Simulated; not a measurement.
GaMe2(CCH) (C4H7Ga). Total charge 0; singlet. Geometry PBE0-D4/def2-SVP.

```xyz
12

Ga    0.056   -0.013    0.022
C     1.166   -1.190   -1.089
H     1.346   -2.143   -0.565
H     2.152   -0.736   -1.274
H     0.690   -1.410   -2.055
C     0.631    0.724    1.747
H     1.477    1.416    1.598
H     0.988   -0.076    2.415
H    -0.179    1.271    2.250
C    -1.705    0.446   -0.622
C    -2.820    0.730   -1.033
H    -3.801    0.982   -1.395
```

The 6-31G sets use Cartesian d functions. LC-ωPBE has ω = 0.4 bohr⁻¹. B3LYP takes the VWN-RPA correlation.

**Question.** Estimate the orbital energies around the gap (eV) with HF/STO-3G, HF/6-31G, r2SCAN-D4/def2-TZVP, B3LYP-D4/6-31G, LC-ωPBE/def2-TZVP.

**Answer.** 
```tsv
orbital	HF/STO-3G	HF/6-31G	r2SCAN-D4/def2-TZVP	B3LYP-D4/6-31G	LC-ωPBE/def2-TZVP
HOMO−5	-8.89	-14.61	-9.84	-10.60	-13.95
HOMO−4	-8.57	-14.50	-9.79	-10.54	-13.85
HOMO−3	-8.04	-12.05	-7.89	-8.46	-11.72
HOMO−2	-7.84	-11.11	-7.32	-7.84	-11.20
HOMO−1	-7.37	-10.49	-7.04	-7.49	-10.81
HOMO	-7.00	-10.02	-6.50	-6.98	-10.18
LUMO	4.71	1.79	-1.83	-1.24	0.87
LUMO+1	10.50	3.36	0.09	0.64	2.63
LUMO+2	10.74	4.06	0.42	0.96	3.01
LUMO+3	12.32	4.66	1.31	2.25	4.17
LUMO+4	13.96	5.42	2.01	2.27	4.19
LUMO+5	17.21	6.19	2.14	2.49	4.25
```

Time and hardware: 5 timed runs behind this (inputs of 12 atoms) took 0.35 to 4.6 s of wall time each (median 1.4 s), on 4 threads of Intel Xeon Platinum 8259CL. Of these: B3LYP-D4/6-31G single point, 1.4 s; LC-wPBE/def2-TZVP single point, 3.1 s; r2SCAN-D4/def2-TZVP single point, 4.6 s. This isn't a like-for-like benchmark. The hosts were shared, so the times are rough. The program was a development build.
